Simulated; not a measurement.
The aim was a calculation of H3B, charge +1, doublet, at a GFN2-xTB geometry (a state made from the parent by changing its charge; the spin is typed, not shown lowest) with CCSD/def2-SVP run with an electronic-structure code.

Input for the program:
Input:
```yaml
crystal:
  periodic: [false, false, false]
  atoms:
    - {symbol: B, position: [0.03835502, 0.03398175, -0.03634696]}
    - {symbol: H, position_ang: [-1.14157844, -0.19839382, -0.05654116]}
    - {symbol: H, position_ang: [0.19951765, -0.63625243, 0.94928073]}
    - {symbol: H, position_ang: [0.75028569, 0.66473750, -0.71100478]}
basis:
  gaussian:
    orbitals: def2-SVP
total_charge: 1
magnetization: {spin_polarized: true, initial_magnetization: 1}
correlation: {method: ccsd}
```

The log (banner, timings and long lists left out):

```
Error: invalid value for `crystal.atoms`: an atom of a molecule in open space has symbol and position_ang alone
```

Task: Why isn't this the intended calculation, and what should change?

Result: position was typed without its unit. The program stops before any SCF cycle: `Error: invalid value for 'crystal.atoms': an atom of a molecule in open space has symbol and position_ang alone`. Mend: position_ang.
```diff
   atoms:
-    - {symbol: B, position: [0.03835502, 0.03398175, -0.03634696]}
+    - {symbol: B, position_ang: [0.03835502, 0.03398175, -0.03634696]}
```
The mended run converges to -26.03281 Eh.
